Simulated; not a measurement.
Geometry (Å), basis aug-cc-pVDZ:
```xyz
6

C      1.30511    -0.19030     0.16000
C      0.10291    -0.01501     0.01262
C     -1.21448     0.17709    -0.14889
H      2.36005    -0.34412     0.28933
H     -1.58760     1.04652    -0.68808
H     -1.93371    -0.53307     0.25638
```

Output of a run of the program:

```
Functional definition: HF
integrals: 0.12 GiB planned
969 factors; integrals over basis functions are off by at most 1.3e-3 eV
mean field: 0.22 GiB planned
mean field evaluation 1: about -3125.2458 eV, gradient 3.2e1 eV
mean field evaluation 2: about -3125.2459 eV, gradient 3.2e1 eV
mean field evaluation 4: about -3128.1821 eV, gradient 4.0e0 eV
mean field evaluation 8: about -3128.2410 eV, gradient 2.2e-1 eV
mean field evaluation 16: about -3128.2315 eV, gradient 1.4e0 eV
mean field -3128.24193310 eV, -114.9607706428 hartree, gradient 1.4e-6 eV, S^2 0.000000; 0 other end points of the search recorded, 0 dependent functions left out; unrestricted orbitals would lower it
mean field evaluation 32: about -3128.1708 eV, gradient 2.1e0 eV
3 core orbitals not correlated
reference -3128.24193310 eV, -114.9607706428 hartree; 7, 7 occupied and 86, 86 virtual orbitals, 969 factors
second order -9.78850385 eV of doubles, -0.00000000 eV of singles
coupled cluster: 0.30 GiB planned
cycle   1  -10.09750665 eV  change   -3.1e-1 eV  update   9.6e-2
cycle   2  -10.46769886 eV  change   -3.7e-1 eV  update   3.2e-2
cycle   3  -10.57050194 eV  change   -1.0e-1 eV  update   1.7e-2
cycle   4  -10.56603484 eV  change    4.5e-3 eV  update   4.6e-3
cycle   5  -10.56483208 eV  change    1.2e-3 eV  update   1.4e-3
cycle   6  -10.56462314 eV  change    2.1e-4 eV  update   4.4e-4
cycle   7  -10.56454677 eV  change    7.6e-5 eV  update   1.9e-4
cycle   8  -10.56456864 eV  change   -2.2e-5 eV  update   9.1e-5
cycle   9  -10.56454511 eV  change    2.4e-5 eV  update   4.4e-5
cycle  10  -10.56454249 eV  change    2.6e-6 eV  update   1.4e-5
perturbative correction -0.51913654 eV, -0.0190779159 hartree
Total energy: -3139.32561212 eV, -115.3680883341 hartree
```

Problem. Write an input that produces this run.

Solution. This is not unique; one that fits is 
Input:
```yaml
crystal:
  periodic: [false, false, false]
  atoms:
    - {symbol: C, position_ang: [1.30511154, -0.19030126, 0.16000243]}
    - {symbol: C, position_ang: [0.10291222, -0.01500586, 0.01261670]}
    - {symbol: C, position_ang: [-1.21447998, 0.17708606, -0.14889130]}
    - {symbol: H, position_ang: [2.36004904, -0.34412407, 0.28933434]}
    - {symbol: H, position_ang: [-1.58759968, 1.04652208, -0.68808273]}
    - {symbol: H, position_ang: [-1.93371204, -0.53307168, 0.25638137]}
basis:
  gaussian:
    orbitals: aug-cc-pVDZ
total_charge: 1
magnetization: {spin_polarized: false}
correlation: {method: ccsd_t, electrons: outside_noble_gas}
```
